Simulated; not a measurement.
Input:

Input:
```yaml
crystal:
  periodic: [false, false, false]
  atoms:
    - {symbol: Si, position_ang: [-0.87920555, -0.78195471, 1.06171613]}
    - {symbol: H, position_ang: [-1.89911641, -1.21899959, 0.01694135]}
    - {symbol: Br, position_ang: [0.40594269, 0.34761045, -0.42517049]}
basis:
  gaussian:
    orbitals: def2-TZVP
hamiltonian:
  xc: {name: wB97X-V}
relax: {f_tol: 0.003, max_steps: 100}
```

**Question.** What final total energy does it print?

**Answer.** -2863.95654 Eh (wB97X-V/def2-TZVP). The basis has 91 functions.
